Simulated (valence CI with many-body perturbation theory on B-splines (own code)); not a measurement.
**Cm⁸⁹⁺: electric-dipole lines**

Method: configuration interaction combined with many-body perturbation theory (CI+MBPT): five valence electrons over a frozen Dirac-Fock core [He], a basis of 9 s, 9 p, 8 d, 6 f, 3 g, 1 h functions for each j, with the one-electron correlation potential Σ1 (screened to all orders), the two-electron term Σ2, the three-electron term Σ3, Breit, model QED; selected single and double excitations, second order for the rest (own B-spline code, finite nucleus).

No measured spectrum was set against this ion. As an estimate, large intervals hold to a few tenths of a per cent, small ones and those within an open d or f shell to about a per cent. Among the levels kept, up to 1400 cm⁻¹ of a level comes from second order outside the variational space, and about a tenth of that is noise between levels of different J, which matters for small intervals.

Lines 1 to 50 of 262 in falling wavelength, among levels below 22120 eV, chosen from the strongest by gf and those to the six lowest levels. Wavelengths and rates use the calculated energies. Electric multipoles are in the length gauge, E1 and E2 with the static RPA response of the core. Weak lines are less certain than strong ones. Lines between different terms over intervals too small for the method are left out, as are lines whose strength nearly cancels. The highest levels of a list are the least certain.

Levels are named by their leading jj configuration (3d3/2^4 stands for four electrons in 3d with j = 3/2), which in mixed levels can hold well under half, so a name can repeat and another be missing. Letters in brackets count levels of one name in rising energy.

```tsv
λ vac (Å)	Upper	Lower	A (s⁻¹)	S (a.u.) with core polarisation	S without
64.00	(2s^2 2p1/2^2 4d5/2) J=5/2	(2s^2 2p1/2^2 4p3/2) J=3/2	1.55e+11	1.21e-01	1.21e-01
28.19	(2s^2 2p1/2 2p3/2 3d5/2) J=3/2 [b]	(2s^2 2p1/2 2p3/2 3p3/2) J=1/2 [b]	1.93e+11	8.52e-03	8.52e-03
27.84	(2s 2p1/2^2 2p3/2 3d5/2) J=5/2	(2s 2p1/2^2 2p3/2 3p3/2) J=5/2 [a]	1.37e+11	8.77e-03	8.77e-03
27.52	(2s 2p1/2^2 2p3/2 3d5/2) J=7/2	(2s 2p1/2^2 2p3/2 3p3/2) J=5/2 [a]	3.68e+11	3.03e-02	3.03e-02
27.52	(2s 2p1/2^2 2p3/2 3d5/2) J=9/2	(2s 2p1/2^2 2p3/2 3p3/2) J=7/2	4.39e+11	4.51e-02	4.52e-02
27.27	(2s^2 2p1/2 2p3/2 3d5/2) J=5/2 [b]	(2s^2 2p1/2 2p3/2 3p3/2) J=3/2 [b]	1.59e+11	9.53e-03	9.53e-03
27.13	(2s^2 2p1/2 2p3/2 3d5/2) J=7/2 [a]	(2s^2 2p1/2 2p3/2 3p3/2) J=5/2 [a]	2.32e+11	1.83e-02	1.83e-02
26.89	(2s^2 2p1/2 2p3/2 3d5/2) J=7/2 [b]	(2s^2 2p1/2 2p3/2 3p3/2) J=5/2 [b]	3.82e+11	2.94e-02	2.94e-02
26.87	(2s 2p1/2^2 2p3/2 3d5/2) J=3/2	(2s 2p1/2^2 2p3/2 3p3/2) J=1/2 [a]	1.70e+11	6.51e-03	6.51e-03
26.71	(2s^2 2p1/2^2 3d5/2) J=5/2	(2s^2 2p1/2^2 3p3/2) J=3/2	4.99e+11	2.82e-02	2.82e-02
26.47	(2s^2 2p1/2 2p3/2 3d5/2) J=9/2	(2s^2 2p1/2 2p3/2 3p3/2) J=7/2	5.08e+11	4.65e-02	4.65e-02
26.25	(2s 2p1/2^2 2p3/2 3d5/2) J=5/2	(2s 2p1/2^2 2p3/2 3p3/2) J=3/2 [a]	3.03e+11	1.62e-02	1.62e-02
25.80	(2s^2 2p1/2 2p3/2 3d5/2) J=5/2 [a]	(2s^2 2p1/2 2p3/2 3p3/2) J=3/2 [a]	3.51e+11	1.79e-02	1.79e-02
25.76	(2s 2p1/2^2 2p3/2 3p3/2) J=5/2 [a]	(2s^2 2p1/2 2p3/2 3p3/2) J=3/2 [b]	1.71e+11	8.63e-03	8.64e-03
25.31	(2s 2p1/2^2 2p3/2 3p3/2) J=7/2	(2s^2 2p1/2 2p3/2 3p3/2) J=5/2 [a]	3.40e+11	2.18e-02	2.18e-02
24.92	(2s 2p1/2^2 2p3/2 3p3/2) J=3/2 [a]	(2s^2 2p1/2 2p3/2 3p3/2) J=1/2 [a]	2.12e+11	6.48e-03	6.48e-03
24.60	(2s^2 2p1/2 2p3/2 3d5/2) J=7/2 [b]	(2s^2 2p1/2 2p3/2 3p3/2) J=7/2	1.45e+11	8.55e-03	8.55e-03
23.99	(2s 2p1/2^2 2p3/2^2) J=5/2	(2s^2 2p1/2 2p3/2^2) J=5/2	4.08e+10	1.67e-03	1.67e-03
23.75	(2s^2 2p1/2 2p3/2 3d5/2) J=3/2 [b]	(2s^2 2p1/2 2p3/2 3p3/2) J=3/2 [a]	3.18e+11	8.40e-03	8.40e-03
23.11	(2s 2p1/2^2 2p3/2^2) J=5/2	(2s^2 2p1/2 2p3/2^2) J=3/2	5.45e+10	1.99e-03	1.99e-03
21.06	(2s 2p1/2^2 2p3/2^2) J=1/2	(2s^2 2p1/2 2p3/2^2) J=1/2	1.32e+11	1.22e-03	1.22e-03
19.08	(2s^2 2p1/2^2 4d3/2) J=3/2	(2s^2 2p1/2^2 4p1/2) J=1/2	4.62e+12	6.34e-02	6.34e-02
18.56	(2s^2 2p1/2^2 4p3/2) J=3/2	(2s^2 2p1/2^2 4s) J=1/2	5.72e+12	7.22e-02	7.22e-02
18.37	(2s 2p1/2^2 2p3/2^2) J=3/2	(2s^2 2p1/2 2p3/2^2) J=5/2	1.57e+11	1.92e-03	1.92e-03
17.85	(2s 2p1/2^2 2p3/2^2) J=3/2	(2s^2 2p1/2 2p3/2^2) J=3/2	4.47e+10	5.01e-04	5.02e-04
8.290	(2s 2p1/2^2 2p3/2 3p3/2) J=5/2 [a]	(2s 2p1/2^2 2p3/2 3s) J=3/2 [b]	1.48e+12	2.50e-03	2.50e-03
8.094	(2s^2 2p1/2 2p3/2 3d3/2) J=5/2 [b]	(2s^2 2p1/2 2p3/2 3p1/2) J=3/2 [b]	8.65e+12	1.36e-02	1.36e-02
8.062	(2s^2 2p1/2 2p3/2 3d3/2) J=3/2 [b]	(2s^2 2p1/2 2p3/2 3p1/2) J=3/2 [b]	8.77e+12	9.07e-03	9.07e-03
7.981	(2s^2 2p1/2 2p3/2 3d3/2) J=1/2 [b]	(2s^2 2p1/2 2p3/2 3p1/2) J=3/2 [b]	1.05e+13	5.28e-03	5.28e-03
7.936	(2s^2 2p1/2 2p3/2 3d5/2) J=3/2 [a]	(2s 2p1/2^2 2p3/2 3s) J=3/2 [a]	3.89e+12	3.84e-03	3.84e-03
7.898	(2s 2p1/2^2 2p3/2 3d3/2) J=5/2 [a]	(2s 2p1/2^2 2p3/2 3p1/2) J=3/2 [a]	7.08e+12	1.03e-02	1.03e-02
7.885	(2s 2p1/2^2 2p3/2 3d3/2) J=5/2 [a]	(2s 2p1/2^2 2p3/2 3p1/2) J=5/2	8.11e+12	1.18e-02	1.18e-02
7.884	(2s^2 2p1/2 2p3/2 3d3/2) J=5/2 [a]	(2s^2 2p1/2 2p3/2 3p1/2) J=5/2	3.39e+12	4.92e-03	4.92e-03
7.876	(2s 2p1/2^2 2p3/2 3d3/2) J=3/2 [b]	(2s 2p1/2^2 2p3/2 3p1/2) J=3/2 [b]	6.54e+12	6.30e-03	6.30e-03
7.872	(2s 2p1/2^2 2p3/2 3d3/2) J=3/2 [b]	(2s 2p1/2^2 2p3/2 3p1/2) J=1/2	8.38e+12	8.07e-03	8.07e-03
7.869	(2s 2p1/2^2 2p3/2 3d3/2) J=5/2 [b]	(2s 2p1/2^2 2p3/2 3p1/2) J=3/2 [b]	1.52e+13	2.19e-02	2.19e-02
7.858	(2s^2 2p1/2^2 3d3/2) J=3/2	(2s^2 2p1/2^2 3p1/2) J=1/2	1.53e+13	1.47e-02	1.47e-02
7.851	(2s 2p1/2^2 2p3/2 3d3/2) J=3/2 [a]	(2s 2p1/2^2 2p3/2 3p1/2) J=3/2 [a]	1.23e+13	1.17e-02	1.17e-02
7.847	(2s^2 2p1/2 2p3/2 3d5/2) J=7/2 [a]	(2s 2p1/2^2 2p3/2 3s) J=5/2	6.04e+12	1.15e-02	1.15e-02
7.843	(2s^2 2p1/2 2p3/2 3p3/2) J=1/2 [a]	(2s^2 2p1/2 2p3/2 3s) J=3/2 [b]	5.08e+12	2.42e-03	2.42e-03
7.840	(2s 2p1/2^2 2p3/2 3p3/2) J=3/2 [a]	(2s 2p1/2^2 2p3/2 3s) J=3/2 [a]	1.26e+13	1.20e-02	1.20e-02
7.839	(2s 2p1/2^2 2p3/2 3d3/2) J=3/2 [a]	(2s 2p1/2^2 2p3/2 3p1/2) J=5/2	3.22e+12	3.07e-03	3.07e-03
7.838	(2s^2 2p1/2 2p3/2 3d5/2) J=5/2 [b]	(2s 2p1/2^2 2p3/2 3s) J=3/2 [a]	2.18e+12	3.11e-03	3.11e-03
7.835	(2s 2p1/2^2 2p3/2 3d3/2) J=7/2	(2s 2p1/2^2 2p3/2 3p1/2) J=5/2	1.53e+13	2.91e-02	2.91e-02
7.834	(2s^2 2p1/2 2p3/2 3d3/2) J=5/2 [a]	(2s^2 2p1/2 2p3/2 3p1/2) J=3/2 [a]	1.19e+13	1.69e-02	1.69e-02
7.827	(2s^2 2p1/2 2p3/2 3d3/2) J=3/2 [a]	(2s^2 2p1/2 2p3/2 3p1/2) J=3/2 [a]	5.81e+12	5.50e-03	5.50e-03
7.820	(2s^2 2p1/2 2p3/2 3p3/2) J=3/2 [a]	(2s^2 2p1/2 2p3/2 3s) J=3/2 [b]	1.19e+13	1.12e-02	1.12e-02
7.804	(2s^2 2p1/2 2p3/2 3d3/2) J=7/2	(2s^2 2p1/2 2p3/2 3p1/2) J=5/2	1.55e+13	2.91e-02	2.91e-02
7.802	(2s^2 2p1/2 2p3/2 3d3/2) J=3/2 [a]	(2s^2 2p1/2 2p3/2 3p1/2) J=1/2	8.59e+12	8.05e-03	8.06e-03
7.802	(2s 2p1/2^2 2p3/2 3d3/2) J=1/2 [a]	(2s 2p1/2^2 2p3/2 3p1/2) J=3/2 [a]	1.59e+13	7.46e-03	7.46e-03
```

Time and hardware: the run behind this needed 2.7 min on one thread of AMD EPYC 7R43 (Zen 3). The host was shared with other jobs.
